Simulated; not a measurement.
`CC(C)I` + `[NH2][Hf]([F])([Cl])[Cl]` → `CC(C)[NH][Hf]([F])([Cl])[Cl]` + HI at 700 K and 1 bar (substitution at a C–I bond).

Gas-phase electronic energies from the program, PBE0-D4/def2-TZVP geometries. CCSD(T)/CBS is the MP2 limit (def2-TZVPP, def2-QZVPP) plus CCSD(T) − MP2 in def2-TZVPP, frozen cores. def2 core potentials past Kr. For Hf, I outer-core shells are correlated without core-valence functions, which leaves a few kJ/mol of doubt a bond. Each species was taken in one conformer, which may not be the lowest.

| species | CCSD(T)/CBS energy (Eh) | H − E (kJ/mol) | S (J/(mol·K)) |
| --- | --- | --- | --- |
| `CC(C)I` | -415.82387 | 312.6 | 422.9 |
| `[NH2][Hf]([F])([Cl])[Cl]` | -1123.44141 | 149.9 | 498.3 |
| `CC(C)[NH][Hf]([F])([Cl])[Cl]` | -1241.21955 | 423.3 | 661.3 |
| HI | -298.03592 | 34.6 | 231.7 |

H − E and S are ideal-gas, rigid-rotor, harmonic terms from PBE0-D4/def2-TZVP, for one conformer and one mirror image of each species. 1 Eh = 2625.50 kJ/mol, R = 8.31446 J/(mol·K).

**Question.** By hand: ΔE, ΔH, ΔS and ΔG.

**Answer.** ΔE = (-1241.21955) + (-298.03592) − (-415.82387) − (-1123.44141) = 0.00981 Eh = 25.8 kJ/mol. Δ(H − E) = 423.3 + 34.6 − 312.6 − 149.9 = -4.6, so ΔH = 21.2 kJ/mol. ΔS = 661.3 + 231.7 − 422.9 − 498.3 = -28.2 J/(mol·K). ΔG = 21.2 − 700 × (-28.2)/1000 = 40.9 kJ/mol.

**Question.** By hand: the equilibrium constant, and the temperature at which ΔG would vanish if ΔH and ΔS stayed fixed.

**Answer.** log₁₀ K = −ΔG/(RT ln 10) = -3.1. ΔH and −TΔS have one sign here, so there is no such temperature.

TΔS isn't small against ΔH here. A doubt of 5 kJ/mol in ΔE shifts log₁₀ K by 0.4 here. Other conformers and mirror images would add mixing entropy, several J/(mol·K) or more a flexible species. Modes under 60 cm⁻¹, often nearly free rotors, make the harmonic entropy too high. These are equilibria of isolated gas molecules and say nothing of rates. Largest T1 diagnostic: 0.014 (customary marks: 0.02 for closed shells, 0.045 for open ones).

Wall-clock times of runs on species here (2 to 16 atoms): PBE0-D4/def2-TZVPP single point (4 runs), 0.35 to 3.2 s each on 2 to 4 threads, plus one NVIDIA H100 GPU for one of the runs; PBE0-D4/def2-TZVP vibrational analysis (4 runs), 3.6 s to 2.4 min each on 2 to 4 threads, plus one NVIDIA H100 GPU for one of the runs. They ran on various AMD EPYC, Arm Neoverse and Intel Xeon processors (where recorded). Some hosts and some GPUs were shared with other jobs. The program was a development build.
